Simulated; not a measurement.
Gas-phase electronic energies from the program, PBE0-D4/def2-TZVP geometries. CCSD(T)/CBS is the MP2 limit (def2-TZVPP, def2-QZVPP) plus CCSD(T) − MP2 in def2-TZVPP, frozen cores. DFT in def2-TZVPP. B3LYP here is the variant with VWN-RPA as its local correlation; programs differ in this. One conformer a species, not always the lowest.

`N[SiH](F)[SiH2]O` + `OCF` → `N[SiH](F)OCF` + silanol  (cleavage of the Si–Si bond)

| level | ΔE (kJ/mol) | difference from CCSD(T)/CBS |
| --- | --- | --- |
| PBE-D4 | -97.7 | 30.6 |
| r2SCAN-D4 | -122.9 | 5.4 |
| PBE0-D4 | -109.0 | 19.3 |
| B3LYP-D4 | -123.5 | 4.8 |
| ωB97X-V | -124.1 | 4.2 |
| ωB97M-V | -130.5 | -2.2 |
| B2PLYP | -131.0 | -2.7 |
| PBE | -98.5 | 29.8 |
| r2SCAN | -123.1 | 5.2 |
| PBE0 | -109.9 | 18.4 |
| B3LYP | -124.9 | 3.4 |
| HF/def2-TZVPP | -153.3 | -25.0 |
| MP2/def2-TZVPP | -136.4 | -8.1 |
| SCS-MP2/def2-TZVPP | -138.7 | -10.4 |
| CCSD/def2-TZVPP | -133.4 | -5.1 |
| CCSD(T)/def2-TZVPP | -129.9 | -1.6 |
| HF/def2-QZVPP | -155.2 | -26.9 |
| MP2/def2-QZVPP | -136.1 | -7.8 |
| SCS-MP2/def2-QZVPP | -138.3 | -10.0 |
| HF/CBS(def2) | -155.5 | -27.2 |
| MP2/CBS(def2) | -134.8 | -6.5 |
| CCSD/CBS(def2) | -131.8 | -3.5 |
| CCSD(T)/CBS | -128.3 | 0 |

Largest T1 diagnostic among the species: 0.012.

In def2-TZVPP, CCSD(T) changes the Hartree–Fock value by +23.4 kJ/mol (the triples alone add +3.5 kJ/mol) and MP2 changes it by +17.0 kJ/mol. From PBE to PBE0 (25 % exact exchange), in def2-TZVPP and without D4, ΔE moves by −11.4 kJ/mol.

CCSD(T)/CBS has its own doubt, a few kJ/mol and more with outer-core shells, so smaller differences from it don't rank the levels.

Wall times of runs on species here (6 to 11 atoms): PBE-D4/def2-TZVPP single point (4 runs), 0.85 to 2.6 s each; r2SCAN-D4/def2-TZVPP single point (4 runs), 1.6 to 5.5 s each; MP2/def2-QZVPP single point (4 runs), 4.3 to 25 s each; CCSD(T)/def2-TZVPP single point (4 runs), 5.5 s to 5.3 min each. They ran on 2 to 4 threads of Arm Neoverse V2 or Intel Xeon 6975P-C (where recorded). Some hosts were shared with other jobs. The program was a development build.
